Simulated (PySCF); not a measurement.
Trend along the sixth-period p block: MTe molecules

CCSD(T) with double-zeta basis sets in PySCF, for the lowest determinant that a PBE0 search found; no spin–orbit coupling. De refers to high-spin ground-configuration atoms.

```csv
M,basis,"reference, frozen orbitals",state (unpaired electrons),Re (Å),ωe (cm⁻¹),De (eV)
Tl,def2-SVP,"UHF, 8",doublet (π ↑),2.948,137,2.20
Bi,def2-SVP,"UHF, 8",doublet (π ↑),2.691,197,1.84
At,def2-SVP,"UHF, 8",doublet (π ↑),2.821,174,1.46
```

The shortest bond is that of BiTe (2.691 Å), the longest that of TlTe (2.948 Å). TlTe is bound most strongly (2.20 eV) and TeAt least (1.46 eV).

Correlated steps freeze 8 core orbitals. Correlated levels converge slowly with the basis: in double zeta they bind strong bonds too weakly, by up to about 1 eV, and carry superposition errors of some tenths. These are scalar-relativistic numbers at best; spin–orbit coupling would shift them, the dissociation energy most. States were picked by a PBE0 search and need not be the measured ground states.
